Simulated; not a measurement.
PBE against PBE0 for C2H5AlO (SMILES C=[CH][AlH][OH]), multiplicity 1. Each level is taken at its own relaxed geometries (where no basis is named, def2-TZVP; correlated levels with the program's default frozen cores; DFT functionals carry a dispersion term only where D3 is named).

The structure compared is the lowest at PBE0 among those that both levels reach and that pass the checks made (modes over 15 cm⁻¹, clear bonding, no singlet with degenerate open orbitals and, where defined, T1 under 0.022 for singlets or 0.03 for open shells and <S²> within 0.1 of the pure value). Its geometry at PBE0:

```xyz
9

C     -1.3642    -1.0796     0.5019
C     -0.8991     0.1142     0.1245
Al     0.9850     0.3155    -0.2463
O      1.5651     1.8375    -0.7260
H     -0.7103    -1.9441     0.6066
H     -2.4135    -1.2634     0.7263
H     -1.6201     0.9268     0.0442
H      1.9739    -0.9174    -0.1058
H      2.4832     2.0104    -0.9254
```
Charge 0, spin multiplicity 1.

```json
[
 {"quantity": "[CH2][CH][AlH][OH] (Cs) above [CH2][CH][AlH][OH] (Cs) [another conformation, C–Al–O–H torsions 0° against 180°] (kcal/mol)", "PBE": "0.4", "PBE0": "0.4", "MP2": "0.4", "PBE − PBE0": "0.0"},
 {"quantity": "[CH2][CH][AlH][OH] (Cs) above [CH2][CH][AlH][OH] (Cs) [another conformation, C–C–Al–O and C–Al–O–H torsions both 0° against 180°] (kcal/mol)", "PBE": "1.2", "PBE0": "1.2", "MP2": "1.2", "PBE − PBE0": "-0.1"},
 {"quantity": "mean Al–H bond (Å)", "PBE": "1.597", "PBE0": "1.587", "MP2": "1.580", "PBE − PBE0": "+0.010"},
 {"quantity": "mean C–Al bond (Å)", "PBE": "1.941", "PBE0": "1.931", "MP2": "1.936", "PBE − PBE0": "+0.011"},
 {"quantity": "mean C–C bond (Å)", "PBE": "1.345", "PBE0": "1.336", "MP2": "1.346", "PBE − PBE0": "+0.010"},
 {"quantity": "mean C–H bond (Å)", "PBE": "1.097", "PBE0": "1.089", "MP2": "1.088", "PBE − PBE0": "+0.008"},
 {"quantity": "mean O–Al bond (Å)", "PBE": "1.717", "PBE0": "1.698", "MP2": "1.706", "PBE − PBE0": "+0.019"},
 {"quantity": "mean O–H bond (Å)", "PBE": "0.967", "PBE0": "0.955", "MP2": "0.960", "PBE − PBE0": "+0.012"},
 {"quantity": "highest mode (cm⁻¹)", "PBE": "3799", "PBE0": "3965", "MP2": "3913", "PBE − PBE0": "-166"},
 {"quantity": "harmonic zero-point energy (kcal/mol)", "PBE": "37.88", "PBE0": "39.13", "MP2": "39.30", "PBE − PBE0": "-1.25"}
]
```

Energy differences are electronic, without zero-point terms. The ab initio and DFT runs are restricted. MP2 started from a stationary point reached with PBE0/def2-TZVP. Only some starts were tried; other isomers or loose complexes may lie lower. Modes are matched by rank, not by symmetry. 

PBE0 is itself an approximate functional, so these are differences between two approximations. Differences are taken before rounding.
The multiplicity was held at 1; other spin states were not compared, and one may lie lower.
Bonds are judged by distance (1.2 times the sum of covalent radii, 1.32 for bridging hydrogen, 1.5 where pieces are held stiffly; atoms across a flat four-ring of two O, N, S or halogen bridges, and doubly bridged s-block atoms, are not joined).
